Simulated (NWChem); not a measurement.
System: AlPH₆O₃; SMILES of its parts P.[OH][Al]([OH])[OH]

Here is an NWChem input.

```
start job
memory heap 200 mb stack 900 mb global 1100 mb
geometry units angstroms
  Al     0.095807     0.344795     0.586276
  O      1.752761     0.271140     0.639888
  H      2.652737     0.445987     0.855985
  O     -0.762438    -0.946673     1.218481
  H     -1.208252    -1.393443     1.920637
  O     -0.723911     1.762936     0.336032
  H     -0.939282     2.678768     0.294480
  P     -0.204803    -0.797184    -1.540602
  H      0.270061    -2.092122    -1.531605
  H      0.221382    -0.504850    -2.826101
  H     -1.496596    -1.127609    -1.897597
end
basis spherical
  * library 6-31g*
end
dft
  xc b3lyp
  iterations 150
end
driver
  maxiter 120
end
task dft optimize
task dft freq
```

NWChem printed, in part:

```
             Northwest Computational Chemistry Package (NWChem) 7.3.0
             --------------------------------------------------------

 C1  symmetry detected

                             Geometry "geometry" -> ""
                             -------------------------

 Output coordinates in angstroms (scale by  1.889725989 to convert to a.u.)

  No.       Tag          Charge          X              Y              Z
 ---- ---------------- ---------- -------------- -------------- --------------
    1 Al                  13.0000     0.00937374    -0.70820668    -0.05531029
    2 O                    8.0000     1.58361916    -0.96380679     0.40318266
    3 H                    1.0000     2.37598209    -1.37588678     0.70247726
    4 O                    8.0000    -0.28560844    -0.35379236    -1.66513427
    5 H                    1.0000    -0.49118805    -0.59918641    -2.55333210
    6 O                    8.0000    -1.27654838    -1.18605810     0.87406900
    7 H                    1.0000    -1.80561335    -1.63986545     1.50732143
    8 P                   15.0000    -0.02016832     1.70627122     0.24052109
    9 H                    1.0000     0.88302092     2.36203084    -0.56983050
   10 H                    1.0000     0.17945168     2.51402845     1.34834807
   11 H                    1.0000    -1.13268586     2.38075595    -0.22070591

 Effective nuclear repulsion energy (a.u.)     310.0347933559

                                Z-matrix (autoz)
                                --------

 Units are Angstrom for bonds and degrees for angles

[...]

      ----------------------
      Optimization converged
      ----------------------

  Step       Energy      Delta E   Gmax     Grms     Xrms     Xmax
  ---- ---------------- -------- -------- -------- -------- --------
@   47    -813.20342271 -1.9D-07  0.00001  0.00000  0.00032  0.00092
                                     ok       ok       ok       ok

                                Z-matrix (autoz)
                                --------

 Units are Angstrom for bonds and degrees for angles

[...]

 Rotational Constants
 --------------------
 A=   0.104595 cm-1  (  0.150486 K)
 B=   0.062810 cm-1  (  0.090367 K)
 C=   0.062808 cm-1  (  0.090365 K)

 Temperature                      =   298.15K
 frequency scaling parameter      =   1.0000

 Zero-Point correction to Energy  =   42.283 kcal/mol  (  0.067383 au)
 Thermal correction to Energy     =   48.487 kcal/mol  (  0.077269 au)
 Thermal correction to Enthalpy   =   49.079 kcal/mol  (  0.078213 au)

 Total Entropy                    =   95.775 cal/mol-K
   - Translational                =   40.038 cal/mol-K (mol. weight = 111.9870)
   - Rotational                   =   27.748 cal/mol-K (symmetry #  =        1)
   - Vibrational                  =   27.990 cal/mol-K

 Cv (constant volume heat capacity) =   32.398 cal/mol-K
   - Translational                  =    2.979 cal/mol-K
   - Rotational                     =    2.979 cal/mol-K
   - Vibrational                    =   26.439 cal/mol-K

[normal modes left out]

 ----------------------------------------------------------------------------
 Normal Eigenvalue ||           Projected Infra Red Intensities
  Mode   [cm**-1]  || [atomic units] [(debye/angs)**2] [(KM/mol)] [arbitrary]
 ------ ---------- || -------------- ----------------- ---------- -----------
    1       -0.000 ||    0.000317           0.007         0.309       0.063
    2       -0.000 ||    0.000227           0.005         0.221       0.045
    3       -0.000 ||    0.000859           0.020         0.837       0.172
    4       -0.000 ||    0.000107           0.002         0.104       0.021
    5        0.000 ||    0.000122           0.003         0.119       0.025
    6        0.000 ||    0.000936           0.022         0.912       0.188
    7       62.309 ||    0.002655           0.061         2.589       0.532
    8       62.361 ||    0.002655           0.061         2.589       0.532
    9      146.446 ||    0.001421           0.033         1.385       0.285
   10      185.338 ||    0.010414           0.240        10.152       2.088
   11      196.756 ||    0.036613           0.845        35.692       7.339
   12      196.917 ||    0.036607           0.845        35.686       7.338
   13      255.581 ||    0.030762           0.710        29.988       6.166
   14      261.506 ||    0.001711           0.039         1.668       0.343
   15      261.655 ||    0.001703           0.039         1.660       0.341
   16      331.389 ||    0.411492           9.493       401.143      82.485
   17      401.780 ||    0.004172           0.096         4.067       0.836
   18      401.840 ||    0.004163           0.096         4.058       0.834
   19      654.642 ||    0.033014           0.762        32.184       6.618
   20      693.026 ||    0.019279           0.445        18.794       3.864
   21      701.161 ||    0.229204           5.288       223.439      45.945
   22      701.287 ||    0.229169           5.287       223.406      45.938
   23      889.358 ||    0.131111           3.025       127.814      26.282
   24      889.401 ||    0.131073           3.024       127.776      26.274
   25     1042.275 ||    0.046936           1.083        45.755       9.408
   26     1147.183 ||    0.010045           0.232         9.792       2.014
   27     1147.193 ||    0.010041           0.232         9.788       2.013
   28     2483.415 ||    0.033770           0.779        32.921       6.769
   29     2502.279 ||    0.047377           1.093        46.185       9.497
   30     2502.322 ||    0.047395           1.093        46.203       9.500
   31     3824.660 ||    0.052905           1.221        51.574      10.605
   32     3824.727 ||    0.048750           1.125        47.524       9.772
   33     3824.918 ||    0.029272           0.675        28.535       5.868
 ----------------------------------------------------------------------------
```

Level: B3LYP/6-31G* (spherical d). The printed entropy takes a lower symmetry number than the molecule has.
